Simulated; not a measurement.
Mulliken charges of CHBClFOS (`FC1(S)OB1Cl`) from PBE/def2-TZVPP (PBE0-D4/def2-TZVP geometry).

```json
{"atom": "F1", "x (Å)": "-1.559", "y (Å)": "-0.726", "z (Å)": "-0.194", "charge (e)": "-0.132"}
{"atom": "C2", "x (Å)": "-0.296", "y (Å)": "-0.330", "z (Å)": "0.058", "charge (e)": "0.230"}
{"atom": "S3", "x (Å)": "0.899", "y (Å)": "-1.630", "z (Å)": "-0.160", "charge (e)": "-0.109"}
{"atom": "O4", "x (Å)": "-0.188", "y (Å)": "0.303", "z (Å)": "1.376", "charge (e)": "-0.157"}
{"atom": "B5", "x (Å)": "0.006", "y (Å)": "1.121", "z (Å)": "0.334", "charge (e)": "0.107"}
{"atom": "Cl6", "x (Å)": "0.338", "y (Å)": "2.767", "z (Å)": "0.040", "charge (e)": "-0.057"}
{"atom": "H7", "x (Å)": "0.862", "y (Å)": "-1.573", "z (Å)": "-1.500", "charge (e)": "0.117"}
```

Q: By hand: the dipole of these point charges (1 e Å = 4.8032 D).

A: Σ q r = (0.151, -0.072, -0.302) e Å, of length 0.345 e Å = 1.66 D.

Q: How does the dipole of the full density compare? (Best estimate.)

A: The calculation gave: (0.164, 0.158, -0.287) e Å, 1.76 D; the point charges give 0.94 times that, at 38° from its direction.

Point charges leave out the atoms' own dipoles, such as those of lone pairs, and Mulliken's split depends on the basis, so the two needn't agree.

Wall times of runs on this molecule (7 atoms): PBE0-D4/def2-TZVPP single point, 14 s; PBE0-D4/def2-TZVP relaxation, 2.8 min; PBE0-D4/def2-TZVP vibrational analysis, 6.5 min. They ran on 4 threads (processor not recorded). The program was a development build.
